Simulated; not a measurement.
Species: Sb. Configuration: [Kr] 4d10 5s2 5p3. Calculated with a radial shooting solver on a logarithmic mesh with Libxc functionals: scalar-relativistic Kohn-Sham, MS2 meta-GGA, spin-unpolarised, spherical densities, finite nucleus; meta-GGA in the generalised Kohn-Sham scheme; Fermi nuclear charge, rms radius 4.6802 fm.

Unscreened Slater integrals over Kohn-Sham orbitals (eV).

| integral | value |
|---|---|
| F0(5p,5p) | 8.4765 |
| F2(5p,5p) | 4.4581 |
| F0(5p,5s) | 9.4476 |
| G1(5p,5s) | 6.0090 |
| F0(5p,4d) | 10.853 |
| F2(5p,4d) | 2.6343 |
| G1(5p,4d) | 0.84269 |
| G3(5p,4d) | 0.74059 |
| F0(5p,4p) | 11.009 |
| F2(5p,4p) | 2.1122 |
| G0(5p,4p) | 0.36646 |
| G2(5p,4p) | 0.46684 |
| F0(5s,5s) | 10.910 |
| F0(5s,4d) | 13.486 |
| G2(5s,4d) | 1.6722 |
| F0(5s,4p) | 13.776 |
| G1(5s,4p) | 0.82034 |
| F0(4d,4d) | 23.944 |
| F2(4d,4d) | 12.046 |
| F4(4d,4d) | 7.9477 |
| F0(4d,4p) | 26.023 |
| F2(4d,4p) | 13.131 |
| G1(4d,4p) | 16.663 |
| G3(4d,4p) | 10.283 |
| F0(4p,4p) | 28.721 |
| F2(4p,4p) | 15.121 |

Derived for the open shells (J is the average intra-shell exchange parameter used in DFT+U). 5p: J = F2/5 = 0.8916 eV.

Timing: the calculation behind this needed 0.15 s of wall time on one thread (processor not recorded).
